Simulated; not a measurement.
An input meant for NiCp(allyl) (C₈H₁₀Ni) (charge 0, singlet).

```yaml
crystal:
  periodic: [false, false, false]
  atoms:
    - {symbol: Ni, position_ang: [-0.030544, -0.007423, -0.190898]}
    - {symbol: C, position_ang: [-0.660664, 0.997853, 1.507037]}
    - {symbol: C, position_ang: [0.775812, 0.944202, 1.572773]}
    - {symbol: C, position_ang: [1.154799, -0.405959, 1.578017]}
    - {symbol: C, position_ang: [-0.043840, -1.195838, 1.504869]}
    - {symbol: C, position_ang: [-1.168874, -0.327075, 1.552479]}
    - {symbol: H, position_ang: [-1.255688, 1.910203, 1.491331]}
    - {symbol: H, position_ang: [1.441340, 1.806089, 1.584506]}
    - {symbol: H, position_ang: [2.171398, -0.795902, 1.592297]}
    - {symbol: H, position_ang: [-0.079869, -2.284528, 1.488737]}
    - {symbol: H, position_ang: [-2.216576, -0.621703, 1.552035]}
    - {symbol: C, position_ang: [0.102997, -1.211234, -1.751883]}
    - {symbol: C, position_ang: [0.488478, 0.119014, -2.041901]}
    - {symbol: C, position_ang: [-0.464992, 1.123560, -1.752120]}
    - {symbol: H, position_ang: [-0.921550, -1.542298, -1.960106]}
    - {symbol: H, position_ang: [0.856667, -2.004047, -1.768996]}
    - {symbol: H, position_ang: [1.537942, 0.374262, -2.228536]}
    - {symbol: H, position_ang: [-1.527077, 0.946857, -1.960432]}
    - {symbol: H, position_ang: [-0.159769, 2.174000, -1.769200]}
basis:
  gaussian: {orbitals: STO-3G}
magnetization: {spin_polarized: true, initial_magnetization: 0}
hamiltonian: {xc: {name: HF}}
correlation: {method: mp2, frozen_orbitals: {Ni: 9}}
scf: {omitted_lower_state_checks: [starts]}
output: {forces: true}
```

```sh
$ dft run in.yaml --threads 4 --pin off --events-out ev --progress --plain --max-ram 8704MiB
```

Shortened log:

```
Functional definition: HF
Error: "frozen_orbitals" has no count for C
```

(1) Something in this input is off. What?

## Answers

(1) Frozen orbitals are typed for one element alone, and the program wants a count for each (the count typed has to fit that element's core, too). The input was rejected before any iteration.

The calculation behind this (19 atoms in its input) lasted 0.05 s of wall time on 4 threads of Arm Neoverse N1. The host was shared, and the program was a development build.
